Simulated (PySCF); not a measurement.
**A survey of ¹⁹F NMR shifts**

- geometry: GFN2-xTB
- GIAO PBE0/pcSseg-1 shieldings
- program: PySCF
- a single conformation, no relativistic terms, one averaged value for each set of equivalent atoms, no solvent model

Shieldings were converted by a linear fit to measured shifts: ¹⁹F: δ = 146.13 − 0.903σ +14.6 on sp3 carbon (rms 6.0 ppm, 223 shifts, 7.0 ppm with the 5 outliers that the fit left out vs CFCl3, solution or neat liquid). Occasional misses reach two or three times the rms, and more in compound classes unlike the fitted ones.

Question: Give the ¹⁹F shifts of `FC(F)[C@@H]1[SiH2]SCS[C@@H]1F`, `C=CP=C(C(F)(F)F)C(F)(F)F`, `COS(=O)(=O)C(F)(F)F`, `C[Si@@H]1SC[C@@H](C(F)(F)F)S1`.

Answer: 
| compound | environment | δ (ppm) |
| --- | --- | --- |
| [F:1][CH:2]([F:3])[C@@H:4]1[SiH2:5][S:6][CH2:7][S:8][C@@H:9]1[F:10] | F1: fluorine of a CF2 group | -117.4 |
| [F:1][CH:2]([F:3])[C@@H:4]1[SiH2:5][S:6][CH2:7][S:8][C@@H:9]1[F:10] | F3: fluorine of a CF2 group | -120.8 |
| [F:1][CH:2]([F:3])[C@@H:4]1[SiH2:5][S:6][CH2:7][S:8][C@@H:9]1[F:10] | F10: fluorine on an sp3 carbon | -172.4 |
| [CH2:1]=[CH:2][P:3]=[C:4]([C:5]([F:6])([F:7])[F:8])[C:9]([F:10])([F:11])[F:12] | F6/7/8: fluorine of a CF3 group (×3) | -51.1 |
| [CH2:1]=[CH:2][P:3]=[C:4]([C:5]([F:6])([F:7])[F:8])[C:9]([F:10])([F:11])[F:12] | F10/11/12: fluorine of a CF3 group (×3) | -61.8 |
| COS(=O)(=O)C(F)(F)F | fluorine of an SCF3 group (×3) | -71.6 |
| C[Si@@H]1SC[C@@H](C(F)(F)F)S1 | fluorine of a CF3 group (×3) | -70.3 |

Question: Match the shifts -60.3, -74.6, -149.3 ppm to `CCn1cpc(F)c1`, `C[C@]1(C(F)(F)F)CS[SiH2]S1`, `CC(=O)[C@H](C#N)OC(F)(F)F`.

Answer: -60.3: CC(=O)[C@H](C#N)OC(F)(F)F (fluorine of an OCF3 group); -74.6: C[C@]1(C(F)(F)F)CS[SiH2]S1 (fluorine of a CF3 group); -149.3: CCn1cpc(F)c1 (aryl fluorine).

Run times: 7 timed runs behind this (PBE0/pcSseg-1 NMR shielding; inputs of 12 to 17 atoms) took 36 s to 1.8 min of wall time each (median 48 s), on one thread of Arm Neoverse N1 or Arm Neoverse V1 (where recorded). Some hosts were shared with other jobs, which can slow a run.
